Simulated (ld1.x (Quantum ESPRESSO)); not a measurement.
**An all-electron radial function and its pseudo partner (fermium)**

Columns: radius, all-electron u(r) and pseudo u(r) of the 6p shell (level -25.49 eV) of fermium in the configuration [Xe] 4f14 5d10 5f12 6s2 6p6 6d0 7s1.75 7p0.25; PBEsol, scalar-relativistic, TM scheme, ld1.x (Quantum ESPRESSO) 7.5.

```tsv
r (bohr)	all-electron	pseudo
0.175	0.1511	0.0343
0.350	-0.0345	0.1316
0.525	-0.4825	0.2763
0.700	-0.1755	0.4450
0.875	0.3246	0.6108
1.050	0.6924	0.7479
1.225	0.8792	0.8377
1.400	0.9281	0.8714
1.575	0.8918	0.8519
1.750	0.8108	0.7908
1.925	0.7114	0.7042
2.100	0.6094	0.6077
2.275	0.5132	0.5130
2.450	0.4270	0.4269
2.625	0.3520	0.3520
2.800	0.2883	0.2883
2.975	0.2349	0.2349
3.150	0.1906	0.1906
3.325	0.1542	0.1542
3.500	0.1245	0.1245
3.675	0.1002	0.1002
3.850	0.0805	0.0805
4.025	0.0646	0.0646
4.200	0.0518	0.0518
4.375	0.0414	0.0414
4.550	0.0331	0.0331
```

(1) How many radial nodes do the two functions have?

(2) At about which radius was the pseudo-wave matched?

(3) Where does each function peak?

(4) Is the pseudo-wave norm-conserving?

Results:

(1) The all-electron 6p function has n − l − 1 = 4 (the table is too coarse to show those close to the nucleus); the pseudo-wave has 0, since the states of the same l below it are removed with the core.

(2) 2.60 bohr. The columns agree to 0.0005 from 2.27 bohr on; several derivatives are matched, so the curves merge somewhat inside the radius.

(3) Outermost all-electron maximum near 1.40 bohr, pseudo maximum near 1.40 bohr (to the table’s step).

(4) Yes: the TM scheme keeps the norm inside the radius equal to the all-electron one, which fixes the energy derivative of the logarithmic derivative at the level.

The run behind this took 4.3 s (wall time) on one thread (processor not recorded).
